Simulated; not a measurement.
Consider the redistribution: `F[SiH](Cl)C[SiH3]` + `C#[C][GeH3]` → `F[SiH](Cl)[GeH3]` + `C#CC[SiH3]`.

Program: an electronic-structure code. Geometries: PBE0-D4/def2-TZVP. ΔE: electronic, gas phase. CCSD(T)/CBS is the MP2 limit (def2-TZVPP, def2-QZVPP) plus CCSD(T) − MP2 in def2-TZVPP, frozen cores. DFT in def2-TZVPP. B3LYP here is the variant with VWN-RPA as its local correlation; programs differ in this. For Ge outer-core shells are correlated without core-valence functions, which leaves a few kJ/mol of doubt a bond. Scalar relativity is left out up to krypton. One conformer a species, not always the lowest.

```csv
level,ΔE (kJ/mol),difference from CCSD(T)/CBS
PBE-D4,27.5,-22.6
r2SCAN-D4,40.7,-9.4
PBE0-D4,33.8,-16.3
B3LYP-D4,37.3,-12.8
ωB97X-V,44.6,-5.5
ωB97M-V,48.4,-1.7
B2PLYP,45.7,-4.4
PBE,26.4,-23.7
r2SCAN,40.3,-9.8
PBE0,32.9,-17.2
B3LYP,35.6,-14.5
HF/def2-TZVPP,53.7,3.6
MP2/def2-TZVPP,58.7,8.6
SCS-MP2/def2-TZVPP,58.8,8.7
CCSD/def2-TZVPP,54.3,4.2
CCSD(T)/def2-TZVPP,54.8,4.7
HF/def2-QZVPP,53.3,3.2
MP2/def2-QZVPP,55.8,5.7
SCS-MP2/def2-QZVPP,56.6,6.5
HF/CBS(def2),53.3,3.2
MP2/CBS(def2),53.9,3.8
CCSD/CBS(def2),49.5,-0.6
CCSD(T)/CBS,50.1,0
```

Largest T1 diagnostic among the species: 0.012.

From PBE to PBE0 (25 % exact exchange), in def2-TZVPP and without D4, ΔE moves by +6.5 kJ/mol.

CCSD(T)/CBS has its own doubt, a few kJ/mol and more with outer-core shells, so smaller differences from it don't rank the levels.

Wall times of runs on species here (7 to 11 atoms): PBE-D4/def2-TZVPP single point (4 runs), 1.6 to 3.1 s each; B3LYP-D4/def2-TZVPP single point (4 runs), 2.3 to 6.5 s each; MP2/def2-QZVPP single point (4 runs), 13 to 26 s each; PBE0-D4/def2-TZVP vibrational analysis (3 runs), 74 s to 1.9 min each. They ran on 2 to 4 threads of various AMD EPYC and Arm Neoverse processors (where recorded). Some hosts were shared, so the times are rough. The program was a development build.
